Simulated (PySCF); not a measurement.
Identify the unknown among the candidates.

All candidates are C7H8S.

| technique | computed result |
| --- | --- |
| Rotational structure | rotational constants A, B, C: 5.293, 1.050, 0.941 GHz [GFN2-xTB] |
| Dipole | 1.06 D [CAM-B3LYP/def2-SVPD] |
| Triplet | lowest triplet excitation (Tamm–Dancoff): 3.79 eV [TDA CAM-B3LYP/def2-SVPD] |
| Polarisability | 95.1 au [CAM-B3LYP/def2-SVPD] |
| UV, first state | lowest singlet excitation: 5.59 eV (222 nm, f = 0.109) [TDDFT CAM-B3LYP/def2-SVPD] |

The electronic properties come from PySCF, for the isolated species, density fitting. Levels stand in brackets. Isolated species at its GFN2-xTB geometry (one conformer only).

Question: Which candidate is it?
A. `SCc1ccccc1`
B. `C#C[C@]1(C)CCC1=S`
C. `c1cc(C2CC2)cs1`
D. `C#CC1(C=C)CSC1`

Answer: C. It is `c1cc(C2CC2)cs1`. Numbering: `[cH:1]1[cH:2][c:3]([CH:4]2[CH2:5][CH2:6]2)[cH:7][s:8]1`. Its formula, C7H8S, gives 4 degrees of unsaturation: 2 rings and 2 π bonds in the structure found (Kekulé form). The optimised geometry has point group Cs and is an asymmetric top.

The others, at the same levels:
- `C#C[C@]1(C)CCC1=S` fails: its computed lowest singlet excitation is 2.49 eV (498 nm, f = 0.000) (against 5.59 eV), lowest triplet excitation (Tamm–Dancoff) is 2.06 eV (against 3.79 eV) and static isotropic polarisability is 98.3 au (against 95.1 au).
- `C#CC1(C=C)CSC1` fails: its computed lowest singlet excitation is 4.58 eV (271 nm, f = 0.000) (against 5.59 eV), lowest triplet excitation (Tamm–Dancoff) is 4.12 eV (against 3.79 eV) and rotational constant A is 2.359 GHz (against 5.293 GHz).
- `SCc1ccccc1` fails: its computed lowest singlet excitation is 5.28 eV (235 nm, f = 0.015) (against 5.59 eV), lowest triplet excitation (Tamm–Dancoff) is 4.05 eV (against 3.79 eV) and static isotropic polarisability is 100.5 au (against 95.1 au).

Each candidate is one conformer, not necessarily the lowest. Dipoles, sizes and rotational constants follow the conformer. The torsions of the flexible species, by atom-mapped SMILES:
- `[cH:1]1[cH:2][c:3]([CH:4]2[CH2:5][CH2:6]2)[cH:7][s:8]1`: C2–C3–C4–C5 35°
- `[CH:1]#[C:2][C:3]1([CH:4]=[CH2:5])[CH2:6][S:7][CH2:8]1`: C2–C3–C4–C5 -93°
- `[SH:1][CH2:2][c:3]1[cH:4][cH:5][cH:6][cH:7][cH:8]1`: S1–C2–C3–C4 -81°, H–S1–C2–C3 -56°

Run times: 4 timed runs behind this (TDDFT CAM-B3LYP/def2-SVPD; inputs of 16 atoms) took 70 s to 1.7 min of wall time each, on one thread of Arm Neoverse N1 (where recorded). Some hosts were shared, so the times are rough.
